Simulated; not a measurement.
A set of 12 reactions (atomization), with CCSD(T)/CBS values in kJ/mol:

```json
{"reaction": "`OC(F)=C=N[SiH3]` → 2 C• + F• + 4 H• + N• + O• + Si•", "ΔE": "3788.6"}
{"reaction": "`[SiH3]O[AsH2]` → As• + 5 H• + O• + Si•", "ΔE": "2359.4"}
{"reaction": "`C[CH2][GeH3]` → 2 C• + Ge• + 8 H•", "ΔE": "3735.4"}
{"reaction": "`O[SiH2]S[SiH3]` → 6 H• + O• + S• + 2 Si•", "ΔE": "3248.4"}
{"reaction": "`c1nncs1` → 2 C• + 2 H• + 2 N• + S•", "ΔE": "2910.4"}
{"reaction": "`C[B@H-]1[F+][B@@H-](C)[F+]1` → 2 B• + 2 C• + 2 F• + 8 H•", "ΔE": "5436.7"}
{"reaction": "`[CH3][Al]1[NH][SiH]1C` → Al• + 2 C• + 8 H• + N• + Si•", "ΔE": "4599.3"}
{"reaction": "`F[SiH2]O[SiH2]Cl` → Cl• + F• + 4 H• + O• + 2 Si•", "ΔE": "3279.4"}
{"reaction": "`N=C1OC([SiH3])O1` → 2 C• + 5 H• + N• + 2 O• + Si•", "ΔE": "4205.0"}
{"reaction": "`PP` → 4 H• + 2 P•", "ΔE": "1548.6"}
{"reaction": "`CNCC#CS` → 4 C• + 7 H• + N• + S•", "ΔE": "5076.0"}
{"reaction": "`C[O][SnH][SH]`• → C• + 5 H• + O• + S• + Sn•", "ΔE": "2827.2"}
```

Isolated molecules relaxed with PBE0-D4/def2-TZVP; ΔE leaves out vibrations. CBS: MP2 limit from def2 TZ/QZ plus the TZ coupled-cluster correction, frozen cores. Small cases extrapolate CCSD(T) itself. Functionals use def2-TZVPP. B3LYP here is the variant with VWN-RPA as its local correlation; programs differ in this. Open shells (•) are unrestricted, without spin–orbit coupling. Spin–orbit coupling would lower the free atoms: a little for Al, B, C, Cl, F, O, S, Si; clearly for Ge; strongly for Sn. def2 core potentials past Kr. For As, Ge, Sn outer-core shells are correlated without core-valence functions, so the limit isn't a true one: a few kJ/mol of doubt a bond, and 10 to 20 or more in all where bonds break to atoms. Scalar relativity is left out up to krypton. Each species was taken in one conformer, which may not be the lowest.

Task: Give the mean, mean absolute and largest difference (level minus CCSD(T)/CBS, kJ/mol) for: PBE-D4, B3LYP-D4, ωB97M-V, B2PLYP, r2SCAN, PBE0, HF/def2-TZVPP, SCS-MP2/def2-TZVPP, CCSD/def2-TZVPP, HF/def2-QZVPP, MP2/def2-QZVPP, HF/CBS(def2), MP2/CBS(def2), CCSD/CBS(def2). (Estimate.)

Result: The calculation gave: 
```json
{"level": "PBE-D4", "mean": "73.3", "mean absolute": "88.3", "largest": "220.8"}
{"level": "B3LYP-D4", "mean": "2.1", "mean absolute": "20.2", "largest": "-47.6"}
{"level": "ωB97M-V", "mean": "14.9", "mean absolute": "21.5", "largest": "39.3"}
{"level": "B2PLYP", "mean": "-39.2", "mean absolute": "39.2", "largest": "-68.0"}
{"level": "r2SCAN", "mean": "5.7", "mean absolute": "18.6", "largest": "42.3"}
{"level": "PBE0", "mean": "-18.6", "mean absolute": "41.0", "largest": "-98.7"}
{"level": "HF/def2-TZVPP", "mean": "-1041.3", "mean absolute": "1041.3", "largest": "-1494.0"}
{"level": "SCS-MP2/def2-TZVPP", "mean": "-55.9", "mean absolute": "55.9", "largest": "-81.0"}
{"level": "CCSD/def2-TZVPP", "mean": "-161.3", "mean absolute": "161.3", "largest": "-232.4"}
{"level": "HF/def2-QZVPP", "mean": "-1035.0", "mean absolute": "1035.0", "largest": "-1488.1"}
{"level": "MP2/def2-QZVPP", "mean": "13.3", "mean absolute": "43.5", "largest": "81.5"}
{"level": "HF/CBS(def2)", "mean": "-1034.1", "mean absolute": "1034.1", "largest": "-1487.1"}
{"level": "MP2/CBS(def2)", "mean": "54.4", "mean absolute": "64.9", "largest": "127.2"}
{"level": "CCSD/CBS(def2)", "mean": "-59.9", "mean absolute": "59.9", "largest": "-100.8"}
```

The largest T1 diagnostic in the set is 0.018, for Al• (customary mark 0.045).

CCSD(T)/CBS is a level of theory with its own doubt, and the functionals carry their triple-zeta basis error, so these figures describe this set and don't rank the functionals.

Wall times of runs on species here (6 to 14 atoms): PBE-D4/def2-TZVPP single point (12 runs), 1.3 to 8 s each on 2 to 4 threads, plus one NVIDIA H100 GPU for one of the runs; B3LYP-D4/def2-TZVPP single point (12 runs), 1.9 to 11 s each on 2 to 4 threads, plus one NVIDIA H100 GPU for one of the runs; wB97M-V/def2-TZVPP single point (12 runs), 3.9 to 28 s each on 2 to 4 threads, plus one NVIDIA H100 GPU for one of the runs; MP2/def2-QZVPP single point (10 runs), 6.5 to 39 s each on 2 to 4 threads, plus one NVIDIA H100 GPU for 2 of the runs; PBE0-D4/def2-TZVP relaxation (12 runs), 7 s to 2.4 min each on 2 to 4 threads, plus one NVIDIA H100 GPU for 2 of the runs; CCSD(T)/def2-TZVPP single point (12 runs), 4.1 s to 5 min each on 2 to 4 threads, plus one NVIDIA H100 GPU for 2 of the runs. They ran on various AMD EPYC and Arm Neoverse processors (where recorded). Some hosts and some GPUs were shared, and the program was a development build.
